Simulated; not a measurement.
K IV, 16 electrons, occupied as [Ne] 3p4 4p2 (not the ground configuration). Method: non-relativistic Kohn-Sham, LDA (Slater exchange, Perdew-Wang correlation), spin-polarised, spherical densities, point nucleus; open shells are filled with parallel spins first; computed with a radial shooting solver on a logarithmic mesh with Libxc functionals.

Local quantities along the radius. ELF = 1/(1 + alpha^2) is the electron localisation function; alpha = (tau - tau_W)/tau_unif compares the Pauli kinetic energy density with that of the uniform gas (summed over spins); s = |grad rho|/(2 (3 pi^2)^(1/3) rho^(4/3)) is the reduced gradient; 4 pi r^2 rho is in e/bohr; r v_xc is r times the local exchange-correlation potential of spin up (hartree bohr).

r (bohr),ELF,alpha,s,4 pi r^2 rho,r v_xc
0.005056,1.000,0.01368,0.3967,1.187,-0.07777
0.006584,1.000,0.01480,0.4042,1.899,-0.09935
0.008505,1.000,0.01632,0.4139,2.947,-0.1253
0.01107,1.000,0.01863,0.4270,4.533,-0.1580
0.01442,1.000,0.02213,0.4447,6.772,-0.1973
0.01863,0.999,0.02750,0.4676,9.641,-0.2418
0.02426,0.999,0.03680,0.4996,13.23,-0.2936
0.03133,0.997,0.05307,0.5417,16.94,-0.3476
0.0408,0.993,0.08634,0.6005,20.23,-0.4034
0.0527,0.976,0.1572,0.6754,21.92,-0.4521
0.06862,0.899,0.3345,0.7650,21.34,-0.4910
0.08864,0.640,0.7507,0.8211,18.89,-0.5161
0.1154,0.317,1.469,0.7238,16.35,-0.5411
0.1491,0.279,1.608,0.4554,16.27,-0.5924
0.1942,0.517,0.9663,0.3066,19.20,-0.6858
0.2508,0.764,0.5554,0.3689,22.13,-0.7836
0.3266,0.847,0.4246,0.5412,20.95,-0.8414
0.4252,0.783,0.5265,0.8053,14.72,-0.8214
0.5493,0.366,1.317,1.072,7.941,-0.7459
0.7153,0.131,2.571,0.7556,4.615,-0.7303
0.9239,0.409,1.202,0.4500,4.406,-0.8225
1.203,0.622,0.7791,0.7558,3.838,-0.8691
1.554,0.266,1.660,1.219,2.183,-0.7961
2.024,0.079,3.422,0.9346,1.143,-0.7340
2.614,0.437,1.135,0.6138,1.038,-0.8025
3.404,0.664,0.7117,1.335,0.7190,-0.7905
4.397,0.416,1.184,3.065,0.2307,-0.6071
5.725,0.054,4.192,8.744,0.02630,-0.3394
7.396,0.001,31.05,33.16,0.001009,-0.1350

On this mesh the ELF has minima near r = 0.13, 0.72, 2.0 bohr, which separate the shells, and maxima near 0.33 (0.85), 1.2 (0.62), 3.4 (0.66).

Self-consistent cycle (total energy in hartree, residual of the potential): 1: -590.001089, 4e+00; 2: -590.612335, 2e+00; 3: -590.953209, 1e-01; 4: -590.953452, 3e-02; 5: -590.953518, 4e-03; 6: -590.953519, 4e-04; 7: -590.953519, 3e-05; 8: -590.953519, 4e-06; 9: -590.953519, 2e-06; 10: -590.953519, 1e-06; 11: -590.953519, 6e-09; 12: -590.953519, 3e-09.

The run behind this took 0.08 s of wall time on one thread (processor not recorded).
